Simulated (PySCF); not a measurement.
Field gradients from PBE0/pcSseg-1 densities (PySCF, non-relativistic) at PBE0-D3(BJ)/def2-SVP geometries, isolated species, one conformer each; χzz is the principal value of largest magnitude, with Q(17O) = −0.0256 b, Q(11B) = 0.04059 b, Q(14N) = 0.02044 b. Where η is near 1, a small change in the tensor can flip the sign of χzz. With a basis this small, the couplings can be 20 % off.

(1) Rank these 17O sites by the size of the quadrupole coupling, smallest first.
A. The nitro oxygen of `O=[N+]([O-])c1ccccc1`
B. O5 (ether oxygen) in `[CH3:1][O:2][BH:3][C:4]1([O:5][CH3:6])[CH2:7][CH2:8][CH2:9]1`
C. O3 (ester single-bonded oxygen) in `[O:1]=[CH:2][O:3][c:4]1[cH:5][cH:6][cH:7][cH:8][n:9]1`
D. The boron-bound oxygen of `CC1(C)OBOC1(C)C`
E. O6 (boron-bound oxygen) in `[CH2:1]=[CH:2][C:3]([CH3:4])([CH3:5])[O:6][BH:7][O:8][CH3:9]`

(2) Rank these 11B sites by the size of the quadrupole coupling, smallest first.
A. The three-coordinate boron of `C=CC(C)(C)OBOC`
B. The three-coordinate boron of `CC(C)(C)B1OCCO1`
C. The three-coordinate boron of `COBC1(OC)CCC1`
D. The three-coordinate boron of `C=C(CC)B(OC)OC`

(3) These 14N couplings (χzz in MHz, η) are listed in rising order: (-5.303, 0.25); (-5.019, 0.35); (-4.757, 0.14); (-4.508, 0.18); (-3.936, 0.75); (-1.193, 0.69). Assign them to: the nitro nitrogen of `O=[N+]([O-])c1ccccc1`; the nitrogen bonded to Al, C and H of `C[NH][Al]([CH3])[CH2][SiH3]`; the silicon-bound nitrogen of `CS[Si@@H]1CCCN1`; the nitrile nitrogen of `N#C/C=C/F`; the nitrogen bonded to 2 C and Si of `CCN(C)[Si](Cl)(Cl)Cl`; the nitrile nitrogen of `C=C(F)C#N`.

## Answers

(1) D (8.843 MHz), E (9.392 MHz), C (10.11 MHz), B (12.01 MHz), A (13.99 MHz).

(2) D (3.099 MHz), A (3.236 MHz), B (3.398 MHz), C (4.249 MHz).

(3) -5.303 MHz, η 0.25: the nitrogen bonded to 2 C and Si of `CCN(C)[Si](Cl)(Cl)Cl`; -5.019 MHz, η 0.35: the silicon-bound nitrogen of `CS[Si@@H]1CCCN1`; -4.757 MHz, η 0.14: the nitrile nitrogen of `C=C(F)C#N`; -4.508 MHz, η 0.18: the nitrile nitrogen of `N#C/C=C/F`; -3.936 MHz, η 0.75: the nitrogen bonded to Al, C and H of `C[NH][Al]([CH3])[CH2][SiH3]`; -1.193 MHz, η 0.69: the nitro nitrogen of `O=[N+]([O-])c1ccccc1`.

All sites together:

| nucleus | site | Vzz (au) | η | χzz (MHz) |
| --- | --- | --- | --- | --- |
| 17O | O6 (boron-bound oxygen) in [CH2:1]=[CH:2][C:3]([CH3:4])([CH3:5])[O:6][BH:7][O:8][CH3:9] | 1.561 | 0.07 | -9.392 |
| 17O | the boron-bound oxygen of CC1(C)OBOC1(C)C | 1.470 | 0.19 | -8.843 |
| 17O | O5 (ether oxygen) in [CH3:1][O:2][BH:3][C:4]1([O:5][CH3:6])[CH2:7][CH2:8][CH2:9]1 | -1.997 | 0.97 | 12.01 |
| 17O | the nitro oxygen of O=[N+]([O-])c1ccccc1 | -2.325 | 0.56 | 13.99 |
| 17O | O3 (ester single-bonded oxygen) in [O:1]=[CH:2][O:3][c:4]1[cH:5][cH:6][cH:7][cH:8][n:9]1 | 1.681 | 0.04 | -10.11 |
| 11B | the three-coordinate boron of C=CC(C)(C)OBOC | 0.339 | 0.14 | 3.236 |
| 11B | the three-coordinate boron of CC(C)(C)B1OCCO1 | 0.356 | 0.65 | 3.398 |
| 11B | the three-coordinate boron of COBC1(OC)CCC1 | 0.446 | 0.38 | 4.249 |
| 11B | the three-coordinate boron of C=C(CC)B(OC)OC | 0.325 | 0.41 | 3.099 |
| 14N | the nitro nitrogen of O=[N+]([O-])c1ccccc1 | -0.248 | 0.69 | -1.193 |
| 14N | the nitrogen bonded to Al, C and H of C[NH][Al]([CH3])[CH2][SiH3] | -0.820 | 0.75 | -3.936 |
| 14N | the silicon-bound nitrogen of CS[Si@@H]1CCCN1 | -1.045 | 0.35 | -5.019 |
| 14N | the nitrile nitrogen of N#C/C=C/F | -0.939 | 0.18 | -4.508 |
| 14N | the nitrogen bonded to 2 C and Si of CCN(C)[Si](Cl)(Cl)Cl | -1.104 | 0.25 | -5.303 |
| 14N | the nitrile nitrogen of C=C(F)C#N | -0.990 | 0.14 | -4.757 |

Run times: 12 timed runs behind this (PBE0/pcSseg-1 NMR shielding; inputs of 7 to 22 atoms) took 4.7 to 92 s of wall time each (median 34 s), on one thread of various AMD EPYC and Arm Neoverse processors (where recorded). Some hosts were shared with other jobs, which can slow a run.
